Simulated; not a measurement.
The cluster Ge₃C₄. The state is a quintet with charge 0. Geometry PBE0-D4/def2-SVP; atoms count from 1.

```
atom   x (Å)   y (Å)   z (Å)
 Ge1  -1.836  -1.414   0.135
 Ge2   1.591   0.632  -1.236
 Ge3  -1.004   0.285   2.069
  C4  -0.264   1.429   0.739
  C5   0.537   1.749  -0.183
  C6   1.021  -1.129  -1.027
  C7  -0.045  -1.552  -0.498
```

At PBE0-D4/def2-TZVP a singlet of charge 0 lies 3.30 eV below the quintet, each at its own geometry. The structure comes from a short search, and lower isomers may exist.

**Question.** Estimate the Mulliken populations from the PBE0/def2-TZVP orbitals of the program.

**Answer.** 
```json
{"atom": "Ge1", "charge (e)": "0.09", "spin (α − β)": "1.06"}
{"atom": "Ge2", "charge (e)": "0.32", "spin (α − β)": "1.12"}
{"atom": "Ge3", "charge (e)": "0.09", "spin (α − β)": "1.06"}
{"atom": "C4", "charge (e)": "-0.05", "spin (α − β)": "-0.11"}
{"atom": "C5", "charge (e)": "-0.20", "spin (α − β)": "0.50"}
{"atom": "C6", "charge (e)": "-0.20", "spin (α − β)": "0.50"}
{"atom": "C7", "charge (e)": "-0.05", "spin (α − β)": "-0.11"}
```
Mulliken values and Mayer orders depend strongly on the basis.

**Question.** Where does the spin sit?

**Answer.** Summed by element: Ge 3.23, C 0.77, of 4 unpaired in all. Largest on single atoms: Ge2 1.12, Ge3 1.06, Ge1 1.06.

**Question.** And the Mayer bond orders between bonded heavy atoms (over 0.3)?

**Answer.** Ge1–Ge3 0.73 (2.71 Å); Ge1–C7 1.00 (1.90 Å); Ge2–C5 1.10 (1.86 Å); Ge2–C6 1.10 (1.86 Å); Ge3–C4 1.00 (1.90 Å); C4–C5 2.38 (1.26 Å); C6–C7 2.38 (1.26 Å).
